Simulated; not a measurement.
Reactions of `C=C[SiH2]BN`.

Isolated molecules relaxed with PBE0-D4/def2-TZVP; ΔE leaves out vibrations. CCSD(T)/CBS adds triple-zeta CCSD(T) − MP2 to the extrapolated MP2 energy (def2 sets, frozen cores). This one scheme is used for every species. One conformer a species, not always the lowest.

(1) Order these by ΔE at CCSD(T)/CBS, lowest first. (An estimate is asked.)
A. `C=C[SiH2]BN` + `N[SiH](Cl)Cl` → `C=C[SiH2]N[SiH](Cl)Cl` + `BN`
B. `C=C[SiH2]BN` + `C=C([SiH3])C(=O)S` → `C=C([SiH3])BN` + `C=C[SiH2]C(=O)S`
C. `C=C[SiH2]BN` → `C=NBC[SiH3]`
D. `C=C[SiH2]BN` + `ClC[SiH2]Cl` → `NBC[SiH2]Cl` + `C=C[SiH2]Cl`
E. `C=C[SiH2]BN` + `F[SiH](F)Cl` → `NBCl` + `C=C[SiH2][SiH](F)F`
F. `C=C[SiH2]BN` + NH₃ → `NBN` + `C=C[SiH3]`
G. `C=C[SiH2]BN` → `C=CB(N)[SiH3]`
H. `C=C[SiH2]BN` + `F[SiH](F)S` → `C=C[SiH2]S[SiH](F)F` + `BN`

Largest T1 diagnostic: 0.016, for `C=C[SiH2]C(=O)S`.

Results:

(1) D (-50.0 kcal/mol), F (-25.4 kcal/mol), H (-22.1 kcal/mol), A (-19.8 kcal/mol), B (-8.9 kcal/mol), G (-3.2 kcal/mol), E (+2.2 kcal/mol), C (+4.5 kcal/mol).

Wall-clock times of runs on species here: PBE0-D4/def2-TZVP vibrational analysis (12 runs), 7.5 s to 4 min each. They ran on 2 to 4 threads of various AMD EPYC, Arm Neoverse and Intel Xeon processors (where recorded). Some shared hosts; development build.
